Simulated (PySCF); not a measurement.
Ionisation energy of Bh⁹³⁺ by level of theory

Bh⁹³⁺ [Ne] 3s2 3p2 (3P) → Bh⁹⁴⁺ [Ne] 3s2 3p1 (2P), as a difference of total energies. Computed with PySCF 2.14 in an even-tempered Gaussian basis (19 s from 39 bohr⁻², ratio 2.2; 15 p from 51 bohr⁻², ratio 2.2; 5 d from 190 bohr⁻², ratio 2.4; 4 f from 280 bohr⁻², ratio 2.4; 4 g from 420 bohr⁻², ratio 2.4), with the spin-free X2C one-electron Hamiltonian (Gaussian nucleus). Correlated levels: outer shells: 1s2 frozen; virtual orbitals above 40 to 60 times the deepest correlated orbital energy dropped. The calculations carry no spin-orbit coupling.

```csv
method,ionisation energy (eV)
UHF,15373.3
LDA,15372.3
PBE,15375.2
PBE0,15375.1
r2SCAN,15376.9
r2SCAN0,15376.4
revPBE,15375.1
MP2 (outer shells),15374.3
SCS-MP2 (outer shells),15374.1
```

Spin-orbit coupling is strong in these open shells (close to jj coupling). The scalar numbers leave it out and a first-order estimate fails, so it can dominate the gap to the real levels.

Breit and QED terms and the two-electron picture change are absent.

For comparison: 17000 ± 400 eV (theoretical estimate listed by NIST; NIST Atomic Spectra Database, ionization energies).
